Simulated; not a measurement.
A nudged elastic band was laid between two geometries of AsH3 + GeH4 (9 atoms, charge 0, multiplicity 1).

All numbers below come from an electronic-structure code, RKS PBE0-D4/def2-SVP.

- movable images: 9
- climbing image: yes
- spring: 5.0 eV/Å²
- optimiser: quadratic models (default)
- start path: through a guess of the saddle point
- force threshold: 0.03 eV/Å
- iteration limit: 60
- end points: relaxed

Initial state:

```xyz
9
Properties=species:S:1:pos:R:3
Ge -1.238 1.071 -0.124
H -1.662 -0.051 0.838
H -1.041 0.490 -1.533
H -2.335 2.150 -0.164
H 0.078 1.695 0.364
H 0.624 -1.869 0.872
As 1.969 -1.817 0.154
H 2.270 -0.426 0.703
H 1.335 -1.242 -1.109
```

Final state:

```xyz
9
Properties=species:S:1:pos:R:3
Ge -0.148 1.194 -0.261
H -1.941 -1.957 0.667
H -0.588 0.918 -1.711
H -1.361 1.038 0.674
H 0.372 2.639 -0.157
H -1.475 -2.100 1.252
As 1.609 -0.305 0.488
H 2.509 0.068 -0.687
H 1.024 -1.495 -0.265
```

**Question.** Which bonds break or form, and what moves?

**Answer.** Bonds broken: Ge1–H2, H6–As7. Bonds formed: Ge1–As7, H2–H6. AsH3 + GeH4 becomes AsGeH5 + H2.

**Question.** Give the energies along the band, and the barrier.

**Answer.** The forces met the threshold. The highest image is number 7 of 0 to 10, 55.0 kcal/mol above the first end and 56.9 kcal/mol above the last; the last end lies 2.0 kcal/mol below the first. The profile has 2 maxima (images 7, 9) with wells between them (image 8): this band takes more than one step, which may be the mechanism or a detour left from its start path. Neighbouring images differ by up to 2.5 eV, so the band resolves the path poorly. A vibrational analysis at the climbing image gives one clearly imaginary mode, 1198i cm⁻¹: a first-order saddle point. The orbitals stay closed-shell, which can raise the energy where a bond breaks towards radicals; this wasn't checked here.

| image | path coordinate (Å) | energy (kcal/mol) | Ge1–H2 (Å) | H6–As7 (Å) | Ge1–As7 (Å) |
| --- | --- | --- | --- | --- | --- |
| 0 | 0.00 | 0.0 | 1.54 | 1.53 | 4.32 |
| 1 | 1.57 | 0.1 | 1.54 | 1.52 | 4.37 |
| 2 | 3.14 | 0.2 | 1.54 | 1.52 | 4.16 |
| 3 | 4.70 | 0.3 | 1.54 | 1.52 | 4.34 |
| 4 | 6.27 | 0.3 | 1.54 | 1.52 | 4.22 |
| 5 | 7.83 | 0.3 | 1.54 | 1.52 | 4.18 |
| 6 | 9.40 | 2.4 | 1.54 | 1.53 | 3.44 |
| 7 | 10.96 | 55.0 | 1.87 | 1.78 | 2.83 |
| 8 | 13.58 | -1.9 | 3.46 | 3.02 | 2.43 |
| 9 | 16.20 | -0.8 | 4.61 | 4.78 | 2.44 |
| 10 | 18.81 | -2.0 | 3.74 | 3.65 | 2.43 |

**Question.** What is the geometry of the highest image?

**Answer.** 
```xyz
9
Properties=species:S:1:pos:R:3:forces:R:3
Ge -0.860 0.938 -0.259 0.00 0.00 0.00
H -0.890 -0.918 -0.018 0.00 0.00 0.00
H -1.879 0.784 -1.415 0.00 0.00 0.00
H -1.572 1.371 1.034 0.00 0.00 0.00
H 0.126 2.032 -0.712 0.00 0.00 0.00
H -0.303 -1.565 0.464 0.00 0.00 0.00
As 1.236 -0.698 0.715 0.00 0.00 0.00
H 2.768 -0.912 0.954 0.00 0.00 0.00
H 1.375 -1.032 -0.763 0.00 0.00 0.00
```

The band took 45 iterations and about 30 core-minutes.

Run time: 17 min on 2 threads of Arm Neoverse V1, with other jobs on the host, peak memory 0.24 GiB.
